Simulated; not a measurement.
Input (CCSDT/cc-pVDZ):

Input:
```yaml
crystal:
  periodic: [false, false, false]
  atoms:
    - {symbol: B, position_ang: [-0.85573650, -0.00493450, -0.02237294]}
    - {symbol: N, position_ang: [0.51584742, -0.10079013, 0.00863416]}
    - {symbol: H, position_ang: [-1.47797506, 1.01043132, 0.00900960]}
    - {symbol: H, position_ang: [1.13550828, 0.69831676, 0.06203764]}
    - {symbol: H, position_ang: [1.01021735, -0.97854462, -0.01962167]}
basis:
  gaussian:
    orbitals: cc-pVDZ
magnetization: {spin_polarized: true, initial_magnetization: 1}
correlation: {method: ccsdt, electrons: outside_noble_gas}
```

Output:

```
Functional definition: HF
integrals: 0.02 GiB planned
811 factors; integrals over basis functions are off by at most 2.3e-7 eV
mean field: 0.09 GiB planned
mean field evaluation 1: about -2198.2367 eV, gradient 1.9e1 eV
mean field evaluation 2: about -2198.2369 eV, gradient 1.9e1 eV
mean field evaluation 4: about -2200.2218 eV, gradient 2.3e0 eV
mean field evaluation 8: about -2200.3023 eV, gradient 7.5e-2 eV
mean field evaluation 16: about -2200.2881 eV, gradient 7.2e-1 eV
mean field evaluation 32: about -2196.8007 eV, gradient 1.1e-3 eV
mean field -2200.30243070 eV, -80.8596229097 hartree, gradient 4.7e-6 eV, S^2 0.756660; 0 other end points of the search recorded, 0 dependent functions left out
2 core orbitals not correlated
reference -2200.30243070 eV, -80.8596229097 hartree; 6, 5 occupied and 35, 36 virtual orbitals, 811 factors
second order -6.49497855 eV of doubles, -0.00000000 eV of singles
coupled cluster: 0.23 GiB planned
cycle   1  -6.89932306 eV  change   -4.0e-1 eV  update   7.0e-2
cycle   2  -7.21280451 eV  change   -3.1e-1 eV  update   2.9e-2
cycle   3  -7.36538555 eV  change   -1.5e-1 eV  update   1.8e-2
cycle   4  -7.34812567 eV  change    1.7e-2 eV  update   6.4e-3
cycle   5  -7.34821895 eV  change   -9.3e-5 eV  update   3.6e-3
cycle   6  -7.35115329 eV  change   -2.9e-3 eV  update   1.5e-3
cycle   7  -7.35116603 eV  change   -1.3e-5 eV  update   8.5e-4
cycle   8  -7.35104970 eV  change    1.2e-4 eV  update   4.4e-4
cycle   9  -7.35124920 eV  change   -2.0e-4 eV  update   1.5e-4
cycle  10  -7.35116419 eV  change    8.5e-5 eV  update   6.7e-5
cycle  11  -7.35124404 eV  change   -8.0e-5 eV  update   3.3e-5
cycle  12  -7.35123962 eV  change    4.4e-6 eV  update   1.3e-5
cycle  13  -7.35125428 eV  change   -1.5e-5 eV  update   6.0e-6
cycle  14  -7.35125307 eV  change    1.2e-6 eV  update   2.4e-6
cycle  15  -7.35125209 eV  change    9.8e-7 eV  update   1.0e-6
cycle  16  -7.35125163 eV  change    4.6e-7 eV  update   4.6e-7
Total energy: -2207.65368233 eV, -81.1297764242 hartree
```

It need not be the lowest isomer of its formula.
